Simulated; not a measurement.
Gd+, configuration [Xe] 4f7 5d1 6s1. Calculated with a radial shooting solver on a logarithmic mesh with Libxc functionals: Dirac Kohn-Sham, LDA (Slater exchange, Perdew-Wang correlation), spin-unpolarised, spherical densities, point nucleus; open shells fill j = l - 1/2 first.

Unscreened Slater integrals over Kohn-Sham orbitals (cm^-1). Large and small components are both included. Empty in this configuration: 5d5/2.

integral          value
F0(5d3/2,5d3/2)   78992
F2(5d3/2,5d3/2)   39853
F0(5d3/2,6s1/2)   61950
G2(5d3/2,6s1/2)   19699
F0(5d3/2,4f7/2)  102940
F2(5d3/2,4f7/2)   24739
G3(5d3/2,4f7/2)  9762.1
G5(5d3/2,4f7/2)  7298.6
F0(5d3/2,4f5/2)  103090
F2(5d3/2,4f5/2)   24428
G1(5d3/2,4f5/2)   12296
G3(5d3/2,4f5/2)  9486.7
F0(5d3/2,5d5/2)   77980
F2(5d3/2,5d5/2)   39315
G2(5d3/2,5d5/2)   39296
G4(5d3/2,5d5/2)   25483
F0(6s1/2,6s1/2)   54485
F0(6s1/2,4f7/2)   70816
G3(6s1/2,4f7/2)  2706.8
F0(6s1/2,4f5/2)   70878
G3(6s1/2,4f5/2)  2643.4
F0(6s1/2,5d5/2)   61534
G2(6s1/2,5d5/2)   20432
F0(4f7/2,4f7/2)  235690
F2(4f7/2,4f7/2)  110010
F4(4f7/2,4f7/2)   68635
F6(4f7/2,4f7/2)   49269
F0(4f7/2,4f5/2)  237290
F2(4f7/2,4f5/2)  110840
F4(4f7/2,4f5/2)   69168
G2(4f7/2,4f5/2)  110600
G4(4f7/2,4f5/2)   69025
G6(4f7/2,4f5/2)   49556
F0(4f7/2,5d5/2)  100600
F2(4f7/2,5d5/2)   23564
F4(4f7/2,5d5/2)   11367
G1(4f7/2,5d5/2)   11856
G3(4f7/2,5d5/2)  9128.6
G5(4f7/2,5d5/2)  6836.7
F0(4f5/2,4f5/2)  238920
F2(4f5/2,4f5/2)  111700
F4(4f5/2,4f5/2)   69719
F0(4f5/2,5d5/2)  100750
F2(4f5/2,5d5/2)   23260
F4(4f5/2,5d5/2)   11151
G1(4f5/2,5d5/2)   11405
G3(4f5/2,5d5/2)  8856.3
G5(4f5/2,5d5/2)  6649.4
F0(5d5/2,5d5/2)   77008
F2(5d5/2,5d5/2)   38830
F4(5d5/2,5d5/2)   25172

Timing: the run behind this took 0.19 s on one thread (processor not recorded).
